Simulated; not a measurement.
A set of 12 reactions (silylene loss), with CCSD(T)/CBS values in kJ/mol:

```tsv
reaction	ΔE
`C/C(O)=N\[SiH3]` → `CC(=N)O` + `[SiH2]`	279.9
`[CH3][AlH][SiH3]` → `[CH3][AlH2]` + `[SiH2]`	242.7
`[SiH3][SiH2][S][GeH3]` → `[SiH3][S][GeH3]` + `[SiH2]`	239.1
`C=C[Si](O)(O)O[SiH3]` → `C=C[Si](O)(O)O` + `[SiH2]`	339.0
`C[NH][GeH2][SiH3]` → `C[NH][GeH3]` + `[SiH2]`	250.6
`[F][Al]([F])[SiH3]` → `[F][AlH][F]` + `[SiH2]`	245.1
`O[SiH]([SiH3])[O][AlH2]` → `O[SiH2][O][AlH2]` + `[SiH2]`	225.8
`BOCO[SiH3]` → `BOCO` + `[SiH2]`	318.5
`[CH3][In]([NH2])[O][SiH3]` → `[CH3][In]([NH2])[OH]` + `[SiH2]`	348.3
`[SiH3][SiH]1[SiH2]S1` → `[SiH2]1[SiH2]S1` + `[SiH2]`	249.3
`O=C(S)N[SiH3]` → `NC(=O)S` + `[SiH2]`	290.7
`F[Si](F)(F)[SiH3]` → `F[SiH3]` + `F[Si]F`	165.2
```

Gas-phase electronic energies from the program, PBE0-D4/def2-TZVP geometries. CBS: MP2 limit from def2 TZ/QZ plus the TZ coupled-cluster correction, frozen cores. This one scheme is used for every species. Functionals use def2-TZVPP. B3LYP here is the variant with VWN-RPA as its local correlation; programs differ in this. Elements past krypton have def2 core potentials. For Ge, In outer-core shells are correlated without core-valence functions, which leaves a few kJ/mol of doubt a bond. Scalar relativity is left out up to krypton. Each species was taken in one conformer, which may not be the lowest.

(1) Give the mean, mean absolute and largest difference (level minus CCSD(T)/CBS, kJ/mol) for: r2SCAN-D4, PBE0-D4, B3LYP-D4, ωB97M-V, r2SCAN, PBE0, B3LYP, MP2/def2-TZVPP, SCS-MP2/def2-TZVPP, CCSD/def2-TZVPP, MP2/def2-QZVPP, SCS-MP2/def2-QZVPP, HF/CBS(def2), CCSD/CBS(def2). (An estimate is asked.)

The largest T1 diagnostic in the set is 0.015, for `NC(=O)S` (customary mark 0.02).

CCSD(T)/CBS is a level of theory with its own doubt, and the functionals carry their triple-zeta basis error, so these figures describe this set and don't rank the functionals.

Answers

(1) The calculation gave: 
```csv
level,mean,mean absolute,largest
r2SCAN-D4,21.1,21.1,24.9
PBE0-D4,13.2,13.2,21.7
B3LYP-D4,-3.4,3.4,-7.9
ωB97M-V,-8.1,8.1,-15.2
r2SCAN,18.8,18.8,22.8
PBE0,5.9,9.2,16.5
B3LYP,-16.6,16.6,-21.6
MP2/def2-TZVPP,10.2,10.2,16.6
SCS-MP2/def2-TZVPP,-1.0,5.9,-8.1
CCSD/def2-TZVPP,-10.6,10.6,-13.6
MP2/def2-QZVPP,14.2,14.2,21.3
SCS-MP2/def2-QZVPP,3.2,5.5,11.6
HF/CBS(def2),-16.7,17.5,-30.9
CCSD/CBS(def2),-4.2,4.2,-6.4
```

Wall times of runs on species here (3 to 15 atoms): PBE0-D4/def2-TZVPP single point (26 runs), 0.25 to 7.5 s each on 2 to 4 threads, plus one NVIDIA H100 GPU for 2 of the runs; B97M-V/def2-TZVPP single point (21 runs), 0.65 to 19 s each on 2 to 4 threads, plus one NVIDIA H100 GPU for one of the runs; MP2/def2-QZVPP single point (21 runs), 3.4 to 36 s each on 2 to 4 threads, plus one NVIDIA H100 GPU for 2 of the runs; PBE0-D4/def2-TZVP vibrational analysis (21 runs), 0.9 s to 4 min each on 2 to 4 threads, plus one NVIDIA H100 GPU for one of the runs. They ran on various AMD EPYC, Arm Neoverse and Intel Xeon processors (where recorded). Some hosts and some GPUs were shared, so the times are rough. The program was a development build.
